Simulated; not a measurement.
Reactions of CH$_{3}$F$_{3}$Hf (`[CH3][Hf]([F])([F])[F]`).

Calculated with an electronic-structure code (gas phase, PBE0-D4/def2-TZVP geometries, no zero-point term in ΔE). CCSD(T)/CBS adds triple-zeta CCSD(T) − MP2 to the extrapolated MP2 energy (def2 sets, frozen cores). This one scheme is used for every species. DFT in def2-TZVPP. Elements past krypton have def2 core potentials. For Hf outer-core shells are correlated without core-valence functions, which leaves a few kJ/mol of doubt a bond. Each species was taken in one conformer, which may not be the lowest.

| reaction | CCSD(T)/CBS(def2) (kJ/mol) |
| --- | --- |
| `[CH3][Hf]([F])([F])[F]` + `N#CC(O)S` → `[F][Hf]([F])([F])[SH]` + `CC(O)C#N` | ? |
| `[CH3][Hf]([F])([F])[F]` + `N=C=O` → `O=C=[N][Hf]([F])([F])[F]` + CH₄ | -174 |
| `[CH3][Hf]([F])([F])[F]` + HCl → `[CH3][Hf]([F])([F])[Cl]` + H–F | 14 |
| `[CH3][Hf]([F])([F])[F]` + HCl → `[F][Hf]([F])([F])[Cl]` + CH₄ | -198 |

Q: Fill in the missing values. (An estimate is asked.)

A: The calculation gave: `[CH3][Hf]([F])([F])[F]` + `N#CC(O)S` → `[F][Hf]([F])([F])[SH]` + `CC(O)C#N`: -148.3 kJ/mol.

Largest T1 diagnostic: 0.018, for `N=C=O`.

Wall-clock times of runs on species here: PBE0-D4/def2-TZVP vibrational analysis (11 runs), 1.2 s to 4.4 min each. They ran on 2 to 4 threads of various AMD EPYC and Arm Neoverse processors (where recorded), plus one NVIDIA H100 GPU for one of the runs. Some shared hosts and GPUs; development build.
